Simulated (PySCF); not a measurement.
C8H8SSi.
Numbering: `[SH:1][c:2]1[cH:3][cH:4][cH:5][c:6]2[c:7]1[CH:8]=[CH:9][SiH2:10]2` (hydrogens: H11 on S1; H12 on C3; H13 on C4; H14 on C5; H15 on C8; H16 on C9; H17, H18 on Si10)

The same species was optimised twice, with GFN2-xTB and with PBE0-D3(BJ)/def2-SVP (PySCF), and the same property calculations (PySCF, gas phase) were run on both structures.

| coordinate | GFN2-xTB | PBE0-D3(BJ)/def2-SVP | change |
| --- | --- | --- | --- |
| C7–C8 (Å) | 1.454 | 1.475 | +0.021 |
| C2–C7 (Å) | 1.392 | 1.405 | +0.013 |
| C9–Si10 (Å) | 1.882 | 1.870 | -0.012 |
| C8=C9 (Å) | 1.338 | 1.350 | +0.012 |
| C2–C3 (Å) | 1.391 | 1.403 | +0.012 |
| C5–C6 (Å) | 1.379 | 1.389 | +0.010 |
| C6–C7 (Å) | 1.406 | 1.415 | +0.009 |
| C4–C5 (Å) | 1.389 | 1.398 | +0.009 |
| C3–C4 (Å) | 1.382 | 1.390 | +0.008 |
| C6–Si10 (Å) | 1.891 | 1.883 | -0.008 |
| S1–C2 (Å) | 1.773 | 1.769 | -0.004 |
| C6–Si10–C9 (°) | 89.1 | 92.2 | +3.1 |
| C8–C9–Si10 (°) | 110.6 | 108.2 | -2.4 |
| C7–C6–Si10 (°) | 108.8 | 106.9 | -1.9 |
| C5–C6–Si10 (°) | 131.3 | 132.7 | +1.4 |
| S1–C2–C3 (°) | 120.8 | 122.1 | +1.3 |
| C7–C8–C9 (°) | 116.7 | 117.8 | +1.1 |
| C3–C2–C7 (°) | 119.6 | 118.8 | -0.8 |
| C2–C3–C4 (°) | 120.2 | 120.9 | +0.7 |

Rotational constants: A = 1648, B = 849.1, C = 564.1 MHz (GFN2-xTB) against A = 1605, B = 853.3, C = 560.8 MHz (PBE0-D3(BJ)/def2-SVP). Point groups within 0.08 Å: Cs and Cs.

On the GFN2-xTB structure: HOMO (eV) -6.28 [PBE0/pcSseg-1]; LUMO (eV) -1.51 [PBE0/pcSseg-1]; dipole (D) 1.15 [PBE0/pcSseg-1]; GIAO shielding of S1 (ppm) 513.5 [PBE0/pcSseg-1]; GIAO shielding of C2 (ppm) 48.7 [PBE0/pcSseg-1]; GIAO shielding of C3 (ppm) 51.9 [PBE0/pcSseg-1]; GIAO shielding of C4 (ppm) 53.8 [PBE0/pcSseg-1]; GIAO shielding of C5 (ppm) 51.3 [PBE0/pcSseg-1]; GIAO shielding of C6 (ppm) 45.4 [PBE0/pcSseg-1]; GIAO shielding of C7 (ppm) 37.7 [PBE0/pcSseg-1]; GIAO shielding of C8 (ppm) 29.7 [PBE0/pcSseg-1].

Problem. What do these properties become on the PBE0-D3(BJ)/def2-SVP structure?

Solution. 
| property | level | on GFN2-xTB | on PBE0-D3(BJ)/def2-SVP | change |
| --- | --- | --- | --- | --- |
| HOMO (eV) | PBE0/pcSseg-1 | -6.28 | -6.32 | -0.04 |
| LUMO (eV) | PBE0/pcSseg-1 | -1.51 | -1.59 | -0.08 |
| dipole (D) | PBE0/pcSseg-1 | 1.15 | 1.22 | +0.07 |
| energy, GFN2-xTB geometry as zero (kcal/mol) | PBE0/pcSseg-1 | 0.0 | -1.5 | -1.5 |
| GIAO shielding of S1 (ppm) | PBE0/pcSseg-1 | 513.5 | 507.6 | -5.9 |
| GIAO shielding of C2 (ppm) | PBE0/pcSseg-1 | 48.7 | 46.0 | -2.7 |
| GIAO shielding of C3 (ppm) | PBE0/pcSseg-1 | 51.9 | 49.8 | -2.1 |
| GIAO shielding of C4 (ppm) | PBE0/pcSseg-1 | 53.8 | 51.0 | -2.8 |
| GIAO shielding of C5 (ppm) | PBE0/pcSseg-1 | 51.3 | 49.8 | -1.5 |
| GIAO shielding of C6 (ppm) | PBE0/pcSseg-1 | 45.4 | 45.5 | +0.1 |
| GIAO shielding of C7 (ppm) | PBE0/pcSseg-1 | 37.7 | 34.8 | -2.9 |
| GIAO shielding of C8 (ppm) | PBE0/pcSseg-1 | 29.7 | 25.7 | -4.0 |

The heavy atoms differ by 0.025 Å rms after alignment. Among bonds between heavy atoms C7–C8 changes most (+0.021 Å). Changes are differences of the printed values. Neither structure is proved a minimum here.

Shape of the structure used: `[SH:1][c:2]1[cH:3][cH:4][cH:5][c:6]2[c:7]1[CH:8]=[CH:9][SiH2:10]2`: H–S1–C2–C3 -1°.

Wall time of the runs with 18 atoms in the input: PBE0/pcSseg-1 NMR shielding (2 runs), 65 s to 2.6 min each; PBE0-D3(BJ)/def2-SVP geometry optimisation, 6.2 min. They ran on one thread of Arm Neoverse V1 or Intel Xeon at 2.5 GHz. This isn't a like-for-like benchmark. The hosts were shared with other jobs, which can slow a run.
